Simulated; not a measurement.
In₃N₄⁻. Charge -1, multiplicity 1. Geometry B3LYP-D4/def2-SVPD, basis def2-TZVPD.

```
atom   x (Å)   y (Å)   z (Å)
 In1   1.625   1.186   1.745
 In2   1.005  -1.583  -1.892
 In3  -2.629   0.405   0.141
  N4   0.000  -0.002   0.001
  N5  -0.810  -0.592  -0.870
  N6  -0.501   0.788   0.944
  N7   1.310  -0.203  -0.070
```

```json
{"run": "A", "HOMO (eV)": "-0.80", "LUMO (eV)": "1.12"}
{"run": "B", "HOMO (eV)": "-1.62", "LUMO (eV)": "1.75"}
{"run": "C", "HOMO (eV)": "-0.97", "LUMO (eV)": "1.27"}
{"run": "D", "HOMO (eV)": "-2.71", "LUMO (eV)": "2.50"}
```

In the def2 sets In takes a core potential; there is no spin–orbit coupling. The structure comes from a short search, and lower isomers may exist.

Question: The runs used CAM-B3LYP, PBE, PBE0, r2SCAN. Estimate which is which.

Answer: A PBE (0 % exact exchange); B PBE0 (25 % exact exchange); C r2SCAN (0 % exact exchange); D CAM-B3LYP (range-separated). Exact exchange lowers occupied and raises empty levels; among semilocal functionals meta-GGAs tend to open the gap a little, and such runs are hard to tell apart. The gap grows from 1.93 eV (PBE) to 5.21 eV (CAM-B3LYP).

Time and hardware: 4 timed runs behind this (inputs of 7 atoms) needed 4.5 to 12 s of wall time each, on 4 threads of Arm Neoverse V2. Launch command: `dft run in.yaml --threads 4 --pin off --events-out ev --progress --plain --max-ram 8704MiB`. The hosts were shared, so the times are rough. The program was a development build.
